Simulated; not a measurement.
Polarisabilities and homonuclear dispersion coefficients (atomic units). All-electron calculation, non-relativistic Kohn-Sham, LDA (Slater exchange, VWN5 correlation), spin-polarised, spherical densities, point nucleus; open shells are filled with parallel spins first (spin-orbit coupling, left out, can overturn this in heavy ions). Program: a radial shooting solver on a logarithmic mesh with Libxc functionals. Response by self-consistent Sternheimer equations with the Hartree and adiabatic LDA kernel. For heavy and open-shell atoms this level of theory can miss by tens of per cent. "Uncoupled" leaves out the induced potential. Quadrupole and octupole values are given only where no p, d or f shell is open. The Sternheimer factor gamma scales a distant field gradient at the nucleus by 1 - gamma.

species      configuration  alpha1 (bohr^3)  alpha1, uncoupled  alpha2 (bohr^5)  alpha3 (bohr^7)     C6     C8  Sternheimer gamma  recommended alpha1
Cu           [Ar] 3d10 4s1            41.50              62.05            386.7             6413  266.5  12640              -9.94        46.5 +/- 0.5
Ta       [Xe] 4f14 5d3 6s2            101.3              207.8                -                -   1339      -                  -           74 +/- 20
Pa        [Rn] 5f2 6d1 7s2            230.6              481.1                -                -   4458      -                  -          154 +/- 20
P3+               [Ne] 3s2            6.485              11.00            13.60            46.05  16.05  217.6             -0.719                   -

Recommended values: Schwerdtfeger and Nagle, table of static dipole polarisabilities (2023 update), measured or computed.

Beside tabulated values, note that relativity, absent from the non-relativistic runs, is large for the heavy elements.

Run times: 4 timed runs behind this took 0.39 to 2.7 s of wall time each, on one thread (processor not recorded).
